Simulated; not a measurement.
CH$_{8}$FNSi$_{2}$, SMILES `C[SiH2]N[SiH2]F` from Hartree–Fock to CCSD(T)

Z-matrix (Å, degrees):
```
C
Si 1 1.864
H 1 1.093 2 110.6
H 1 1.092 2 110.8 3 120.2
H 1 1.093 2 111.1 3 -119.6
N 2 1.738 1 112.9 3 -179.7
H 2 1.489 1 109.0 3 58.6
H 2 1.486 1 110.6 3 -61.7
Si 6 1.704 2 128.1 1 105.5
H 6 1.011 2 115.9 1 -66.1
F 9 1.604 6 112.6 2 -84.8
H 9 1.481 6 109.4 2 157.8
H 9 1.478 6 109.2 2 32.9
```

Charge 0, multiplicity 1. All single points use the PBE0-D4/def2-TZVP geometry. It is one conformer, not always the lowest. Frozen core, restricted reference. CBS rows extrapolate triple and quadruple zeta; past MP2 they add the triple-zeta difference.

| basis | HF (Eh) | MP2 corr. | CCSD corr. | (T) | CCSD(T) total |
| --- | --- | --- | --- | --- | --- |
| def2-TZVPP | ? | ? | -0.93848 | -0.03174 | ? |
| def2-QZVPP | -774.56028 | -0.95757 | – | – | – |
| CBS(def2) | ? | -1.00931 | ? | as TZ | ? |

Problem. Fill in the withheld values. (An estimate is asked.)

Solution. The program gave: def2-TZVPP HF (Eh): -774.53169; def2-TZVPP MP2 corr.: -0.88772; def2-TZVPP CCSD(T) total: -775.50191; CBS(def2) HF (Eh): -774.56422; CBS(def2) CCSD corr.: -1.06007; CBS(def2) CCSD(T) total: -775.65603.

Wall times of runs on this molecule (13 atoms): PBE0-D4/def2-TZVPP single point, 3.9 s; MP2/def2-QZVPP single point, 31 s; PBE0-D4/def2-TZVP relaxation, 47 s; CCSD(T)/def2-TZVPP single point, 4.8 min. They ran on 4 threads of Arm Neoverse V1. The hosts were shared, so the times are rough. The program was a development build.
